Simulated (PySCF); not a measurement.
One ligand changed at a time: L-Cu-X. Isolated molecules, 0 K electronic values unless said otherwise. One relaxed conformer stands for each flexible species; it need not be the lowest. Multiplicities are imposed; where one is given, others were not computed.

The HOMO–LUMO gap from two functionals at the same geometries (TPSS-D3(BJ)/def2-SVP), both in PySCF: PBE-D3(BJ)/def2-TZVP and TPSSh-D3(BJ)/def2-TZVP. 

```json
[
 {"species": "L = CO, X = OH ([Cu(CO)(OH)])", "PBE-D3(BJ)/def2-TZVP (eV)": "2.72"},
 {"species": "L = NH3, X = CH3 ([Cu(NH3)(CH3)])", "PBE-D3(BJ)/def2-TZVP (eV)": "3.20"},
 {"species": "L = NH3, X = OH", "PBE-D3(BJ)/def2-TZVP (eV)": "2.64"},
 {"species": "L = H2O, X = Cl", "PBE-D3(BJ)/def2-TZVP (eV)": "2.86"},
 {"species": "L = H2O, X = CH3", "PBE-D3(BJ)/def2-TZVP (eV)": "2.98"},
 {"species": "L = H2O, X = H", "PBE-D3(BJ)/def2-TZVP (eV)": "3.12"},
 {"species": "L = H2O, X = OH", "PBE-D3(BJ)/def2-TZVP (eV)": "2.34"},
 {"species": "L = CNH, X = H", "PBE-D3(BJ)/def2-TZVP (eV)": "2.99"},
 {"species": "L = C2H4, X = CH3 ([Cu(C2H4)(CH3)])", "PBE-D3(BJ)/def2-TZVP (eV)": "2.47"},
 {"species": "L = C2H4, X = H", "PBE-D3(BJ)/def2-TZVP (eV)": "2.61"}
]
```

Problem. What does TPSSh-D3(BJ)/def2-TZVP give for each?

Solution. 
- L = CO, X = OH ([Cu(CO)(OH)]): 3.70
- L = NH3, X = CH3 ([Cu(NH3)(CH3)]): 4.04
- L = NH3, X = OH: 3.82
- L = H2O, X = Cl: 4.06
- L = H2O, X = CH3: 3.86
- L = H2O, X = H: 4.04
- L = H2O, X = OH: 3.55
- L = CNH, X = H: 3.95
- L = C2H4, X = CH3 ([Cu(C2H4)(CH3)]): 3.37
- L = C2H4, X = H: 3.58
Over these rows, drawn at random from the members with no instability flagged (it was tested for open shells, ions and some series alone), PBE minus TPSSh-D3(BJ): mean -1.00 eV, from -1.21 eV to -0.84 eV.
